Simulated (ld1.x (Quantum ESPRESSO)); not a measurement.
The numbers below are computed, except where a source is named.
**Pseudopotentials across the periodic table**

Generated with ld1.x 7.5 (TM, RRKJ, ultrasoft, PAW), atompaw 4.2 or ONCVPSP 4.0.1. The cutoff is in Ry: for ld1.x and atompaw files where the sum of valence levels is converged to 10 mRy in a Bessel basis, for ONCV files where the hardest occupied wave has 1 mHa per electron of residual kinetic energy. The error is the largest all-electron minus pseudo excitation energy over each file’s own four to seven test configurations (ionisations up to +4, promotions, holes and added fractions of an electron), all of which were solved. The labels leave out finer settings (local radius, basis sizes, second energies), which also bear on the numbers. Spin-polarised tests are not counted. The rows are a selection from randomly drawn settings: files with unsolved tests, undetermined cutoffs or missed reference levels are left out.

| element | potential | cutoff (Ry) | largest error (meV) | bound ghosts |
| --- | --- | --- | --- | --- |
| N | RRKJ, Wu–Cohen, non-relativistic, rc 0.95/1.55 (sp), local s, core correction yes, reference 2s2 2p3 | 55 | +1220 | none |
| P | TM, PBE, non-relativistic, rc 1.65/1.90/1.55 (spd), local smoothed, core correction yes, reference 3s1 3p4 | 18 | +83 | none |
| Co | RRKJ, LDA (PZ), scalar-relativistic, rc 1.15/1.05/0.84 (spd), local s, core correction yes, reference 3s2 3p6 3d7 4s0 4p0 | 230 | +1874 | none |
| Pm | TM, PBE, non-relativistic, rc 4.15/4.20/3.20 (spd), local s, core correction no, reference 5d1 6s2 6p0 | 12 | +209 | none |
| Gd | PAW, PW91, scalar-relativistic, rc 2.60/2.20/2.10/1.45 (spdf), local smoothed, core correction yes, reference 4f7 5s2 5p6 5d1 6s1 6p0 | 70 | +69 | none |
| Yb | TM, LDA (PZ), scalar-relativistic, rc 2.35/3.65/2.00 (spd), local s, core correction yes, reference 5d1 6s1 6p0 | 18 | -52 | none |
| Hf | TM, PBE, scalar-relativistic, rc 2.90/2.95/2.45 (spd), local s, core correction no, reference 5d3 6s1 6p0 | 21 | +276 | none |
| Au | TM, PBE, scalar-relativistic, rc 1.90/2.50/1.80 (spd), local s, core correction yes, reference 5d10 6s1 6p0 | 45 | -999 | none |
| At | TM semilocal, PBEsol, scalar-relativistic, rc 1.65/2.15/2.15 (spd), local s, core correction yes, reference 6s2 6p5 | 35 | -293 | none |

(1) Fill in the row for Mo: TM semilocal, PBE, scalar-relativistic, rc 2.75/4.20/1.70 (spd), local s, core correction yes, reference 4d5 5s1 5p0.

## Answers

(1) cutoff 40 Ry, largest error -1287 meV, bound ghosts: none.

Time and hardware: 10 timed runs behind this needed 0.75 to 3.4 s of wall time each (median 1.6 s), on one thread (processor not recorded).
